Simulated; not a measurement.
A set of 12 reactions (group exchange), with CCSD(T)/CBS values in kJ/mol:

```tsv
reaction	ΔE
`CB(Cl)CBr` + `CF` → `CB(Cl)CF` + `CBr`	8.6
`[OH][Al]([OH])[O][SiH3]` + SiH₄ → `[OH][Al]([OH])[SiH3]` + `O[SiH3]`	151.1
`O[SiH2][SiH2][ZnH]` + `BC[SiH3]` → `B[CH]([SiH3])[ZnH]` + `O[SiH2][SiH3]`	-4.7
`CBC[SiH2]O` + `C=C(S)I` → `C=C(I)BC` + `O[SiH2]CS`	-8.4
`N[SiH2]S[SiH3]` + CH₃OH → `N[SiH2]CO` + `[SiH3]S`	85.1
`CO[SiH](F)O[SiH2]F` + `COC(C)=O` → `CC(=O)O[SiH2]F` + `CO[SiH](F)OC`	44.6
`FC[BH][GeH2][AlH2]` + `COC` → `C[O][GeH2][AlH2]` + `CBCF`	-96.8
`C[CH](C)[Ga]([CH3])[Cl]` + `c1ccccc1` → `[CH3][Ga]([Cl])[c]1ccccc1` + `CCC`	-23.0
`C[O][Sn][Br]` + `CCC(O)Cl` → `C[CH2][Sn][Br]` + `COC(O)Cl`	128.7
`BCBC` + `CC` → `BCBCC` + CH₄	0.0
`[SiH3][GeH2][CH2]S` + `C=O` → `O=[CH][GeH2][SiH3]` + CH₃SH	9.6
`FC(F)(F)O[SiH3]` + `[BH2][GaH2]` → `[SiH3][BH][GaH2]` + `OC(F)(F)F`	88.6
```

Program: an electronic-structure code. Geometries: PBE0-D4/def2-TZVP. ΔE: electronic, gas phase. CBS: MP2 limit from def2 TZ/QZ plus the TZ coupled-cluster correction, frozen cores. This one scheme is used for every species. DFT in def2-TZVPP. B3LYP here is the variant with VWN-RPA as its local correlation; programs differ in this. Elements past krypton have def2 core potentials. For Br, Ga, Ge, I, Sn outer-core shells are correlated without core-valence functions, which leaves a few kJ/mol of doubt a bond. Scalar relativity is left out up to krypton. One conformer a species, not always the lowest.

**Question.** Give the mean, mean absolute and largest difference (level minus CCSD(T)/CBS, kJ/mol) for: PBE-D4, B3LYP-D4, ωB97X-V, ωB97M-V, B2PLYP, r2SCAN, PBE0, HF/def2-TZVPP, MP2/def2-TZVPP, CCSD/def2-TZVPP, HF/def2-QZVPP, MP2/def2-QZVPP, HF/CBS(def2), CCSD/CBS(def2). (Best estimate.)

**Answer.** The program gave:
```tsv
level	mean	mean absolute	largest
PBE-D4	-4.3	9.0	-26.8
B3LYP-D4	-0.6	2.8	-8.7
ωB97X-V	-1.9	3.4	-7.7
ωB97M-V	-1.5	3.6	-6.5
B2PLYP	-0.7	3.8	-9.2
r2SCAN	-1.6	4.0	-13.4
PBE0	-3.7	7.9	-18.5
HF/def2-TZVPP	0.9	10.5	24.0
MP2/def2-TZVPP	0.5	5.0	-10.0
CCSD/def2-TZVPP	-1.3	2.8	-10.7
HF/def2-QZVPP	1.4	10.9	26.2
MP2/def2-QZVPP	1.7	5.0	9.4
HF/CBS(def2)	1.4	10.9	26.5
CCSD/CBS(def2)	0.5	1.4	3.5
```

The largest T1 diagnostic in the set is 0.015, for `C=O` (customary mark 0.02).

CCSD(T)/CBS is a level of theory with its own doubt, and the functionals carry their triple-zeta basis error, so these figures describe this set and don't rank the functionals.

Wall times of runs on species here (4 to 17 atoms): PBE-D4/def2-TZVPP single point (48 runs), 0.3 to 9.5 s each on 2 to 4 threads, plus one NVIDIA H100 GPU for 4 of the runs; B97M-V/def2-TZVPP single point (39 runs), 0.9 to 17 s each on 2 to 4 threads, plus one NVIDIA H100 GPU for 3 of the runs; MP2/def2-QZVPP single point (38 runs), 4.3 to 48 s each on 2 to 4 threads, plus one NVIDIA H100 GPU for 4 of the runs; PBE0-D4/def2-TZVP vibrational analysis (36 runs), 1.7 s to 4.9 min each on 2 to 4 threads, plus one NVIDIA H100 GPU for one of the runs. They ran on various AMD EPYC, Arm Neoverse and Intel Xeon processors (where recorded). Some hosts and some GPUs were shared with other jobs. The program was a development build.
